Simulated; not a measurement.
Born–Oppenheimer molecular dynamics of BrCl2GaH2 (6 atoms, charge 0, multiplicity 1). It starts at the highest image of a converged band, a first-order saddle point between two minima.

The calculation used RKS PBE/def2-SVP.

* ensemble: NVE (velocity Verlet)
* time step: 0.5 fs
* steps asked: 200
* starting velocities drawn for: 300 K
* seed: 8907

Frames 2.5 fs apart, positions in Å, forces in eV/Å.

Velocities at 30 fs (Å/ps):

```
Ga 0.42 -7.48 -1.44
H 1.51 81.78 13.38
Cl -1.49 3.38 1.75
Cl 1.97 1.79 2.56
Br -0.57 2.71 -1.21
H -2.78 39.40 30.60
```

```xyz
6
Properties=species:S:1:pos:R:3:forces:R:3 time_fs=30 energy_less_start_eV=-0.639 T=1534
Ga 0.036 -0.330 -0.013 -0.11 -1.74 -0.46
H 0.031 0.997 2.289 0.03 1.45 -0.18
Cl 1.917 0.293 -0.985 -0.73 -0.02 0.56
Cl -1.920 0.159 -0.933 0.82 0.05 0.54
Br 0.058 -2.608 1.053 0.02 1.70 -0.57
H 0.015 0.262 2.332 -0.03 -1.44 0.10
6
Properties=species:S:1:pos:R:3:forces:R:3 time_fs=32.5 energy_less_start_eV=-0.647 T=1552
Ga 0.037 -0.349 -0.017 -0.09 -1.55 -0.43
H 0.035 1.202 2.320 -0.06 -1.92 0.10
Cl 1.913 0.301 -0.981 -0.72 -0.05 0.55
Cl -1.915 0.163 -0.926 0.79 0.03 0.52
Br 0.057 -2.600 1.050 0.03 1.63 -0.52
H 0.008 0.359 2.408 0.06 1.86 -0.23
6
Properties=species:S:1:pos:R:3:forces:R:3 time_fs=35 energy_less_start_eV=-0.773 T=1792
Ga 0.037 -0.370 -0.021 -0.07 -1.41 -0.48
H 0.035 1.316 2.355 -0.01 -0.33 -0.04
Cl 1.908 0.309 -0.975 -0.71 -0.08 0.55
Cl -1.908 0.168 -0.919 0.75 0.02 0.50
Br 0.055 -2.592 1.046 0.03 1.54 -0.48
H 0.004 0.544 2.473 0.01 0.26 -0.05
6
Properties=species:S:1:pos:R:3:forces:R:3 time_fs=37.5 energy_less_start_eV=-0.766 T=1783
Ga 0.038 -0.392 -0.026 -0.04 -1.25 -0.53
H 0.036 1.426 2.383 0.12 2.20 -0.57
Cl 1.901 0.318 -0.968 -0.69 -0.10 0.54
Cl -1.899 0.172 -0.910 0.69 0.01 0.47
Br 0.054 -2.582 1.042 0.04 1.41 -0.42
H 0.000 0.730 2.539 -0.12 -2.26 0.50
6
Properties=species:S:1:pos:R:3:forces:R:3 time_fs=40 energy_less_start_eV=-0.825 T=1895
Ga 0.039 -0.415 -0.031 -0.02 -1.03 -0.54
H 0.042 1.622 2.388 -0.10 -1.67 0.42
Cl 1.893 0.326 -0.960 -0.66 -0.12 0.52
Cl -1.890 0.177 -0.901 0.63 0.00 0.44
Br 0.052 -2.571 1.038 0.05 1.22 -0.34
H -0.008 0.825 2.624 0.10 1.60 -0.50
6
Properties=species:S:1:pos:R:3:forces:R:3 time_fs=42.5 energy_less_start_eV=-0.914 T=2066
Ga 0.040 -0.439 -0.036 0.01 -0.81 -0.60
H 0.043 1.744 2.412 -0.06 -0.94 0.28
Cl 1.884 0.334 -0.952 -0.62 -0.14 0.50
Cl -1.880 0.181 -0.891 0.55 0.00 0.40
Br 0.051 -2.559 1.034 0.05 1.00 -0.25
H -0.012 0.992 2.685 0.07 0.88 -0.34
6
Properties=species:S:1:pos:R:3:forces:R:3 time_fs=45 energy_less_start_eV=-0.894 T=2032
Ga 0.041 -0.464 -0.042 0.05 -0.55 -0.67
H 0.042 1.830 2.443 0.21 2.37 -1.14
Cl 1.874 0.341 -0.942 -0.57 -0.15 0.48
Cl -1.868 0.186 -0.880 0.46 0.00 0.36
Br 0.050 -2.547 1.029 0.06 0.74 -0.13
H -0.013 1.190 2.736 -0.21 -2.42 1.10
6
Properties=species:S:1:pos:R:3:forces:R:3 time_fs=47.5 energy_less_start_eV=-0.973 T=2181
Ga 0.042 -0.489 -0.049 0.08 -0.23 -0.73
H 0.049 2.006 2.431 -0.12 -1.23 0.64
Cl 1.863 0.348 -0.932 -0.51 -0.16 0.44
Cl -1.856 0.191 -0.868 0.36 0.01 0.31
Br 0.049 -2.534 1.024 0.07 0.43 0.01
H -0.022 1.296 2.829 0.12 1.18 -0.68
6
Properties=species:S:1:pos:R:3:forces:R:3 time_fs=50 energy_less_start_eV=-0.991 T=2215
Ga 0.043 -0.514 -0.056 0.11 0.11 -0.82
H 0.051 2.131 2.446 -0.13 -1.22 0.76
Cl 1.851 0.355 -0.921 -0.43 -0.16 0.41
Cl -1.843 0.195 -0.856 0.26 0.02 0.26
Br 0.048 -2.520 1.019 0.07 0.06 0.18
H -0.026 1.449 2.892 0.13 1.18 -0.79
6
Properties=species:S:1:pos:R:3:forces:R:3 time_fs=52.5 energy_less_start_eV=-0.955 T=2149
Ga 0.044 -0.539 -0.064 0.13 0.49 -0.93
H 0.047 2.204 2.490 0.27 2.04 -1.64
Cl 1.838 0.362 -0.910 -0.35 -0.16 0.36
Cl -1.830 0.200 -0.844 0.14 0.04 0.20
Br 0.046 -2.507 1.014 0.08 -0.34 0.39
H -0.025 1.652 2.923 -0.27 -2.07 1.61
6
Properties=species:S:1:pos:R:3:forces:R:3 time_fs=55 energy_less_start_eV=-1.007 T=2245
Ga 0.045 -0.564 -0.073 0.15 0.90 -1.05
H 0.054 2.354 2.471 -0.10 -0.70 0.63
Cl 1.825 0.369 -0.897 -0.26 -0.15 0.31
Cl -1.817 0.205 -0.831 0.02 0.06 0.14
Br 0.045 -2.494 1.010 0.08 -0.79 0.62
H -0.034 1.777 3.016 0.10 0.67 -0.65
6
Properties=species:S:1:pos:R:3:forces:R:3 time_fs=57.5 energy_less_start_eV=-0.935 T=2109
Ga 0.046 -0.588 -0.083 0.16 1.31 -1.20
H 0.058 2.481 2.476 -0.20 -1.19 1.27
Cl 1.811 0.375 -0.885 -0.15 -0.13 0.26
Cl -1.803 0.210 -0.818 -0.11 0.09 0.09
Br 0.044 -2.481 1.006 0.09 -1.25 0.87
H -0.040 1.923 3.084 0.20 1.17 -1.29
```

Of the whole run (100 fs, mean temperature of the second half 1858 K): The conserved energy stayed within 0.38 meV per atom of its start (net change 0.19 meV per atom), so the integration is sound. The kinetic energy rose, since the run started high on the potential surface and went downhill. It ends in pieces (BrCl2Ga + H2), so much of that is their flight and rotation, not heat. A run of 0.1 ps of so small a system gives no equilibrium averages. The orbitals stay closed-shell, which can raise the energy where a bond breaks towards radicals; this wasn't checked here.

Run time: 99 s on 4 threads of Intel(R) Xeon(R) 6975P-C (Granite Rapids), on a shared host, peak memory 0.19 GiB.
